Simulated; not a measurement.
Ts, configuration [Rn] 5f14 6d9.75 7s2 7p5.25 (fractional occupations, a model configuration).

All-electron calculation, scalar-relativistic Kohn-Sham, LDA (Slater exchange, Perdew-Wang correlation), spin-polarised, spherical densities, point nucleus; open shells are filled with parallel spins first (spin-orbit coupling, left out, can overturn this in heavy ions). Program: a radial shooting solver on a logarithmic mesh with Libxc functionals.

Energy parts (Ry):
| part | energy |
|---|---|
| total | -106315.7558 |
| kinetic | 152214.6241 |
| electron-nucleus | -294040.8817 |
| Hartree | 36954.3223 |
| exchange-correlation | -1443.8205 |

Orbitals (lengths in bohr, moments of r in powers of bohr; <r^-3> diverges for s and p1/2; r(max) is where P^2 peaks; r(90%) holds 90 % of the orbital's charge):
| orbital | occ. | eigenvalue (Ry) | r(max) | <r^-3> | <1/r> | r(90%) |
|---|---|---|---|---|---|---|
| 1s up | 1 | -16176.28 | 0.004496 | - | 222.3 | 0.0171 |
| 1s down | 1 | -16176.28 | 0.004496 | - | 222.3 | 0.0171 |
| 2s up | 1 | -3375.804 | 0.03085 | - | 52.02 | 0.0594 |
| 2s down | 1 | -3375.803 | 0.03085 | - | 52.02 | 0.0594 |
| 2p up | 3 | -2410.855 | 0.02998 | 145000 | 33.36 | 0.0647 |
| 2p down | 3 | -2410.854 | 0.02998 | 145000 | 33.36 | 0.0647 |
| 3s up | 1 | -914.3523 | 0.09063 | - | 18.03 | 0.146 |
| 3s down | 1 | -914.3512 | 0.09063 | - | 18.03 | 0.146 |
| 3p up | 3 | -659.4305 | 0.1019 | 38960 | 13.08 | 0.166 |
| 3p down | 3 | -659.4295 | 0.1019 | 38960 | 13.08 | 0.166 |
| 3d up | 5 | -526.1893 | 0.08484 | 3161 | 11.66 | 0.159 |
| 3d down | 5 | -526.1881 | 0.08484 | 3161 | 11.66 | 0.159 |
| 4s up | 1 | -267.9981 | 0.2017 | - | 7.779 | 0.301 |
| 4s down | 1 | -267.9966 | 0.2017 | - | 7.779 | 0.301 |
| 4p up | 3 | -186.0397 | 0.2321 | 11540 | 5.980 | 0.348 |
| 4p down | 3 | -186.0382 | 0.2321 | 11540 | 5.980 | 0.348 |
| 4d up | 5 | -135.4985 | 0.2353 | 887.6 | 5.319 | 0.368 |
| 4d down | 5 | -135.4969 | 0.2353 | 887.6 | 5.319 | 0.368 |
| 4f up | 7 | -90.34282 | 0.1973 | 208.3 | 4.942 | 0.358 |
| 4f down | 7 | -90.34126 | 0.1973 | 208.3 | 4.942 | 0.358 |
| 5s up | 1 | -73.62298 | 0.3999 | - | 3.689 | 0.577 |
| 5s down | 1 | -73.62010 | 0.3999 | - | 3.689 | 0.577 |
| 5p up | 3 | -46.03560 | 0.4685 | 3429 | 2.893 | 0.686 |
| 5p down | 3 | -46.03273 | 0.4685 | 3429 | 2.893 | 0.686 |
| 5d up | 5 | -27.27609 | 0.5139 | 236.6 | 2.477 | 0.781 |
| 5d down | 5 | -27.27284 | 0.5139 | 236.7 | 2.477 | 0.781 |
| 5f up | 7 | -10.37178 | 0.5559 | 43.12 | 2.066 | 0.931 |
| 5f down | 7 | -10.36723 | 0.5559 | 43.13 | 2.067 | 0.931 |
| 6s up | 1 | -15.56534 | 0.7768 | - | 1.720 | 1.14 |
| 6s down | 1 | -15.55702 | 0.7767 | - | 1.720 | 1.14 |
| 6p up | 3 | -7.66440 | 0.9535 | 780.8 | 1.300 | 1.45 |
| 6p down | 3 | -7.65177 | 0.9533 | 781.5 | 1.300 | 1.45 |
| 6d up | 5 | -2.36644 | 1.179 | 37.74 | 0.9646 | 1.96 |
| 6d down | 4.75 | -2.34868 | 1.178 | 37.84 | 0.9657 | 1.96 |
| 7s up | 1 | -1.92566 | 1.653 | - | 0.7065 | 2.63 |
| 7s down | 1 | -1.90107 | 1.651 | - | 0.7076 | 2.62 |
| 7p up | 3 | -0.49459 | 2.351 | 82.61 | 0.4487 | 4.17 |
| 7p down | 2.25 | -0.46863 | 2.352 | 81.75 | 0.4464 | 4.21 |

The highest occupied level is 7p down at -6.376 eV. Summed over all electrons, <r^2> = 97.71 bohr^2, which gives a Langevin (diamagnetic) susceptibility term of -77.4 x 10^-6 cm^3/mol.

The calculation behind this took 0.46 s of wall time on one thread (processor not recorded).
